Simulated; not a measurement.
Species: Pa LXXVIII. Configuration: [Ne] 3s2 3p2. All-electron calculation, scalar-relativistic Kohn-Sham, PBE, spin-unpolarised, spherical densities, finite nucleus; Fermi nuclear charge, rms radius 5.6995 fm. Program: a radial shooting solver on a logarithmic mesh with Libxc functionals.

Radial electron density D(r) = 4 pi r^2 rho(r):

```
   r/bohr * D(r) (the largest magnitude, 154, reaches the edge; | marks zero)
 0.001598 |            *
 0.001983 |                *
 0.002461 |                     *
 0.003055 |                          *
 0.003761 |                               *
 0.004668 |                                     *
 0.005793 |                                         *
 0.007132 |                                            *
 0.008852 |                                             *
  0.01099 |                                            *
  0.01353 |                                        *
  0.01679 |                                      *
  0.02083 |                                      *
  0.02586 |                                          *
  0.03184 |                                                 *
  0.03951 |                                                      *
  0.04904 |                                                   *
  0.06038 |                                        *
  0.07494 |                         *
    0.093 |                *
   0.1145 |              *
   0.1421 |            *
   0.1764 |       *
   0.2189 |  *
   0.2695 |*
   0.3345 *
   0.4151 *
```

D(r) has 2 maxima, at r = 0.00857, 0.0415 bohr, and minima at 0.0188 bohr, inside which lie 1.93 electrons.

The calculation behind this took 0.04 s on one thread (processor not recorded).
